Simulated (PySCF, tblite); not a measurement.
# Complex of Zn2+ and 4 × water

A gas-phase complex of Zn2+ and 4 × water; charge +2, singlet. The structure comes from a short search (6 tight-binding starts) and was relaxed by PBE0-D3(BJ)/def2-SVPD; another way of binding may lie lower. No frequency run checks that it is a minimum.

Parts: 1 = Zn2+ ([Zn+2]), atoms 1, charge +2; 2 = water (O), atoms 2–4; 3 = water (O), atoms 5–7; 4 = water (O), atoms 8–10; 5 = water (O), atoms 11–13.

```csv
atom,part,x (Å),y (Å),z (Å)
Zn1,1,-0.047,-1.486,-1.535
O2,2,1.662,-2.046,-0.684
H3,2,1.767,-2.638,0.075
H4,2,2.547,-1.744,-0.942
O5,3,-1.286,-0.906,-0.092
H6,3,-1.038,-0.423,0.712
H7,3,-2.243,-1.052,-0.057
O8,4,0.285,0.016,-2.797
H9,4,0.592,-0.062,-3.713
H10,4,0.111,0.954,-2.627
O11,5,-0.783,-3.002,-2.591
H12,5,-1.541,-2.977,-3.194
H13,5,-0.451,-3.913,-2.582
```

Contacts between parts, classed by geometry: Zn1···O5 1.988 Å (bond); Zn1···O11 1.989 Å (bond); Zn1···O2 1.990 Å (bond); Zn1···O8 1.990 Å (bond).

The parts are joined by the bonds Zn1–O5 and Zn1–O11 and Zn1–O2 and Zn1–O8, so these are energies of forming such bonds; deforming the relaxed parts to their shape in the adduct costs 0.6 kcal/mol, which the interaction energies leave out.

Interaction energies are complex less parts, with the parts frozen as they stand in it; counterpoise-corrected, in kcal/mol (PySCF).

Task: How strongly do the parts interact, level by level?

Result: 
```
                 level  interaction  superposition error removed
wB97M-D3(BJ)/def2-SVPD      -288.57                        -8.61
 PBE0-D3(BJ)/def2-SVPD      -294.09                        -7.65
```

Task: What holds them together? Decompose the wB97M-D3(BJ)/def2-SVPD energy: frozen parts, their antisymmetrised product, then relaxation.

Result: electrostatic -265.1, Pauli repulsion +109.3, orbital relaxation -136.8, dispersion correction -4.6 kcal/mol, which sum to the value before the counterpoise correction; the Pauli term holds the exchange-correlation of the frozen density too. Of the attraction, 65 % is electrostatic, 34 % is orbital relaxation, 1 % is dispersion correction.

The parts were also relaxed and run alone, at the levels used for the complex: shieldings by PBE0/pcSseg-1; core levels by delta-SCF with SCAN, pcX-2 on the ionised atom and pcseg-1 elsewhere, spin-free X2C.

Values alone: shielding of Zn1 (ppm): 2507.0; shielding of O5 (ppm): 335.3; shielding of O11 (ppm): 335.3; O2 1s core level (eV): 539.76; O5 1s core level (eV): 539.76; O11 1s core level (eV): 539.76.

Task: How do these values change when the complex forms?

Result: 
```csv
property,alone,in the complex,change
shielding of Zn1 (ppm),2507.0,1801.4,-705.6
shielding of O5 (ppm),335.3,336.8,+1.5
shielding of O11 (ppm),335.3,336.7,+1.4
O2 1s core level (eV),539.76,550.32,+10.56
O5 1s core level (eV),539.76,550.32,+10.56
O11 1s core level (eV),539.76,550.31,+10.56
```

Multiply charged ions in the gas phase bind far more strongly than in solution.

The 4 runs behind this took 65 s in all, one thread each of AMD EPYC 9R45 on a shared host, launched as `OMP_NUM_THREADS=1 python cluster_run.py task.json out`.
